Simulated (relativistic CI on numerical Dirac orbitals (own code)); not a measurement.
# Electric-dipole transitions in Db XCIV

Computed by Dirac-Coulomb-Breit CI, orbitals from a KLI potential per configuration, QED by a radiative potential, unscaled Slater integrals (own radial code, finite nucleus).

Configurations in the expansion (outside the closed core [Ne]): 3s², 3s3p, 3p², 3s3d, 3d², 3p3d, 3p4s, 3s4s, 3d4s, 3s4p, 3s4d, 3s4f, 3s5s, 3s5p, 4s², 3s5d. Levels of other configurations are missing.

| λ vac (nm) | Lower | Upper | A (s⁻¹) | gf | Branching (%) |
| --- | --- | --- | --- | --- | --- |
| 0.14261 | 3s3p ³P°1 [3] | 3s4d ³D2 [45] | 3.32e+14 | 5.06e-01 | 72.7 |
| 0.18323 | 3s3p ³P°2 [5] | 3s4d ³D3 [46] | 5.50e+14 | 1.94e+00 | 99.7 |
| 0.18474 | 3s3p ¹P°1 [6] | 3s4d ¹D2 [47] | 4.91e+14 | 1.26e+00 | 88.8 |
| 0.18982 | 3p² ¹D2 [7] | 3s4f ³F°3 [49] | 4.30e+14 | 1.63e+00 | 35.6 |
| 0.19080 | 3s3d ³D1 [9] | 3s4f ³F°2 [48] | 9.86e+14 | 2.69e+00 | 81.8 |
| 0.19177 | 3s3d ³D2 [10] | 3s4f ³F°3 [49] | 6.87e+14 | 2.65e+00 | 56.8 |
| 0.20119 | 3s3d ³D3 [13] | 3s4f ³F°4 [50] | 1.13e+15 | 6.16e+00 | 99.4 |
| 0.20176 | 3s3d ¹D2 [14] | 3s4f ¹F°3 [51] | 1.07e+15 | 4.59e+00 | 94.8 |
| 0.22642 | 3s3p ³P°2 [5] | 3s4s ³S1 [36] | 2.89e+14 | 6.67e-01 | 65.9 |
| 0.50142 | 3s3p ³P°1 [3] | 3s3d ³D2 [10] | 1.14e+14 | 2.14e+00 | 100.0 |
| 0.50186 | 3p3d ³F°2 [11] | 3d² ³F2 [23] | 5.14e+13 | 9.70e-01 | 51.5 |
| 0.50351 | 3s3p ³P°0 [2] | 3s3d ³D1 [9] | 4.58e+13 | 5.22e-01 | 80.3 |
| 0.50433 | 3s3p ³P°2 [5] | 3p² ³P2 [17] | 6.77e+13 | 1.29e+00 | 50.6 |
| 0.50557 | 3p² ¹D2 [7] | 3p3d ³D°2 [19] | 5.71e+13 | 1.09e+00 | 48.9 |
| 0.50648 | 3p² ³P0 [4] | 3p3d ³D°1 [12] | 6.73e+13 | 7.76e-01 | 99.7 |
| 0.50702 | 3p3d ³F°3 [16] | 3d² ¹G4 [31] | 4.74e+13 | 1.64e+00 | 96.2 |
| 0.50792 | 3s² ¹S0 [1] | 3s3p ¹P°1 [6] | 9.08e+13 | 1.05e+00 | 99.9 |
| 0.51530 | 3s3d ³D3 [13] | 3p3d ³F°4 [25] | 6.42e+13 | 2.30e+00 | 99.9 |
| 0.51651 | 3s3d ³D2 [10] | 3p3d ³F°3 [20] | 1.11e+14 | 3.11e+00 | 99.3 |
| 0.51659 | 3s3p ¹P°1 [6] | 3p² ³P2 [17] | 6.60e+13 | 1.32e+00 | 49.3 |

Terms are leading LS components. Brackets give the number of a level in order of energy, since labels repeat. The list gives strong lines, with weight on those to low levels, without lines whose two gauges differ by over a factor of 2.5. Levels whose partners in the same complex of configurations lie outside the list can be far off, and so can their lines. Rates are taken at the computed energies, electric ones in the length gauge.

At this charge energies of transitions that change n are usually good to better than 1 %, and those within a shell (Δn = 0) to a few per cent.

LS names give the leading component of a level, which can be under half, so a name can repeat, a term be missing and a line seem to break the LS rules.

Run time: the run behind this took 0.44 s of wall time on one thread (processor not recorded).
